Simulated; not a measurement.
Values are calculated unless marked as measured or tabulated.
Fm54+, 46 electrons, occupied as [Kr] 4d10.

Code: a radial shooting solver on a logarithmic mesh with Libxc functionals. Model: Dirac Kohn-Sham, PBE, spin-unpolarised, spherical densities, finite nucleus; Fermi nuclear charge, rms radius 5.89 fm (estimated from 0.836 A^(1/3) + 0.57 fm).

Energy parts (hartree):
total: -32790.1671
kinetic: 42762.8992
electron-nucleus: -81866.6455
Hartree: 6757.9438
exchange-correlation: -444.3645

Orbitals (lengths in bohr, moments of r in powers of bohr):
orbital  occ.  eigenvalue (hartree)  <1/r>
1s1/2       2             -5325.263  143.4
2s1/2       2             -1109.628  37.02
2p1/2       2             -1078.015  37.10
2p3/2       4             -863.1680  25.12
3s1/2       2             -361.2407  13.43
3p1/2       2             -346.7118  13.35
3p3/2       4             -295.2555  10.19
3d3/2       4             -272.7511  10.06
3d5/2       6             -262.8336  9.484
4s1/2       2             -160.0692  6.171
4p1/2       2             -153.4265  6.088
4p3/2       4             -137.0017  4.996
4d3/2       4             -126.8263  4.866
4d5/2       6             -123.6684  4.663

The highest occupied level is 4d5/2 at -3365.2 eV. The density falls to 0.001 e/bohr^3 at r = 0.82 bohr.

The run behind this took 0.11 s (wall time) on one thread (processor not recorded).
